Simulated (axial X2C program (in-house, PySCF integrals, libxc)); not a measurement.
**Curves of LvH by EOM-IP-CCSD**

Computed with an axial X2C code built on PySCF integrals: two-component X2C with atomic mean-field Coulomb and Gaunt terms, Gaussian nuclei, basis Lv dyall-acv3z, H dyall-av3z with contracted cores.

Energies in eV from the lowest point of the lowest state; states are followed by energy order within each Ω. Reference: LvH⁻, 18 electrons correlated in 94 virtual spinors with an MP2 remainder; levels at this size can be off by some tenths of an eV. Masses 293.000 and 1.008 u.

```tsv
R (Å)	(1)Ω=3/2	(1)Ω=1/2
1.914	0.0275	2.6935
1.997	0.0000	2.5475
2.080	0.0247	2.4318
2.174	0.0989	2.3288
2.267	0.2087	2.2479
2.392	0.3928	2.1660
```

Problem. Fit the curves (1)Ω=3/2 near their minima.

Solution. At EOM-IP-CCSD from LvH⁻ (the fit fixes ωe to about one per cent; ωe of higher roots by this method can be off by ten per cent):

| state | Te (cm⁻¹) | Re (Å) | ωe (cm⁻¹) |
| --- | --- | --- | --- |
| (1)Ω=3/2 | 0 | 1.995 | 1429.1 |

For LvH⁻ at CCSD, and between the minima:

Re = 2.079 Å, ωe = 1155.7 cm⁻¹; removing the electron costs 1.024 eV without zero-point terms.

No minimum in range: (1)Ω=1/2; the order of states may turn beyond it. T1 of the reference reaches 0.018 (Lee–Taylor). Curves followed by order can swap character. Number of frozen shells: Lv 6 s, 5 p, 3 d, 2 f; H none. Roots with under 60 % one-particle weight at any point are counted in the labels but not shown, and the list ends where the roots sought for some Ω run out; states that need a further excitation are missing and may lie low or lowest. Curves with a minimum but no constants failed the fit check.

Cost: 7 timed runs behind this (inputs of 2 atoms) took 21 s to 2.6 min of wall time each (median 22 s), on one thread of Intel Xeon at 2.3 GHz. The hosts were shared with other jobs.
